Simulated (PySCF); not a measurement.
C₃H₄BrF, SMILES FC1(Br)CC1.

The structure is a stationary point at B3LYP-D3(BJ)/def2-SVP.

Two levels are set side by side: TDA-PBE/def2-SVPD (PySCF) and TDA-LC-ωPBE/def2-SVPD (PySCF). Vertical, same geometry. The lowest singlet is HOMO→LUMO 99 % with PBE and HOMO→LUMO 80 % with the other functional; states are paired by order. Differences are taken from unrounded values.

```
quantity                               TDA-PBE
-------------------------------------  -------
lowest singlet excitation (eV)            5.37
lowest triplet excitation (TDA) (eV)      4.78
first bright state (f over 0.05) (eV)     6.83
its oscillator strength                   0.11
```

Task: These are the TDA-PBE values. What does TDA-LC-ωPBE give? (Estimate from the structure and the level; the computed values follow.)

Result: 
```
quantity                               TDA-LC-ωPBE  TDA-PBE minus TDA-LC-ωPBE
-------------------------------------  -----------  -------------------------
lowest singlet excitation (eV)                6.04                      -0.67
lowest triplet excitation (TDA) (eV)          5.27                      -0.49
first bright state (f over 0.05) (eV)         8.24                      -1.41
its oscillator strength                       0.20                      -0.10
```

A lower first singlet is the usual sign of a functional without exact exchange. Differences between two approximate levels are no errors against the true value.

Rough cost on one machine, each run with all the roots and properties that it gave: TDA-LC-ωPBE against TDA-PBE about 3 times.
